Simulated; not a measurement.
Species: Db8+. Configuration: [Rn] 5f11 (the NIST ground configuration).

Method: scalar-relativistic Kohn-Sham, LDA (Slater exchange, Perdew-Wang correlation), spin-polarised, spherical densities, point nucleus; open shells are filled with parallel spins first (spin-orbit coupling, left out, can overturn this in heavy ions); computed with a radial shooting solver on a logarithmic mesh with Libxc functionals.

Energy parts (eV):
| part | energy |
|---|---|
| total | -1074416.37 |
| kinetic | 1365109.58 |
| electron-nucleus | -2801952.74 |
| Hartree | 378228.85 |
| exchange-correlation | -15802.05 |

Orbitals (lengths in bohr, moments of r in powers of bohr; <r^-3> diverges for s and p1/2; r(90%) holds 90 % of the orbital's charge):
orbital  occ.  eigenvalue (eV)  r(90%)  <r^-3>       <r^4>
1s down     1        -162383.1  0.0208       -   9.199e-08
1s up       1        -162383.1  0.0208       -   9.199e-08
2s up       1        -32150.50  0.0728       -  0.00001172
2s down     1        -32150.45  0.0728       -  0.00001172
2p up       3        -25120.04  0.0743   85470  0.00001277
2p down     3        -25120.00  0.0743   85470  0.00001277
3s up       1        -8541.583   0.177       -   0.0004144
3s down     1        -8540.958   0.177       -   0.0004144
3p up       3        -6648.981   0.192   21880   0.0005663
3p down     3        -6648.310   0.192   21880   0.0005662
3d up       5        -5360.047   0.181    2101   0.0004481
3d down     5        -5359.490   0.181    2101   0.0004480
4s up       1        -2433.157   0.367       -    0.007887
4s down     1        -2432.693   0.367       -    0.007887
4p up       3        -1819.858   0.409    6162     0.01207
4p down     3        -1819.428   0.409    6162     0.01206
4d up       5        -1328.972   0.431   552.6     0.01471
4d down     5        -1328.495   0.431   552.7     0.01469
4f up       7        -848.8537   0.428   128.9     0.01411
4f down     7        -848.2007   0.428   128.9     0.01409
5s up       1        -679.3672   0.722       -      0.1203
5s down     1        -677.6017   0.721       -      0.1200
5p up       3        -478.4683   0.831    1685      0.2106
5p down     3        -476.3561   0.831    1689      0.2102
5d up       5        -304.4254   0.963   130.9      0.3737
5d down     5        -302.1685   0.963   131.1      0.3742
6s up       1        -198.4129    1.48       -       2.131
6s down     1        -196.7636    1.49       -       2.159
6p up       3        -143.7784    1.79   352.2       4.477
5f up       7        -142.7169    1.26   20.57       1.067
6p down     3        -142.6323    1.80   347.0       4.557
5f down     4        -140.5756    1.26   20.49       1.090
6d up       0         -96.0925    2.26   22.09       11.20
6d down     0         -95.4427    2.27   21.68       11.44
7s up       0         -85.6795    2.84       -       29.34
7s down     0         -85.3302    2.85       -       29.73

The highest occupied level is 5f down at -140.58 eV. Summed over all electrons, <r^2> = 33.36 bohr^2, which gives a Langevin (diamagnetic) susceptibility term of -26.4 x 10^-6 cm^3/mol.

The run behind this took 0.36 s on one thread (processor not recorded).
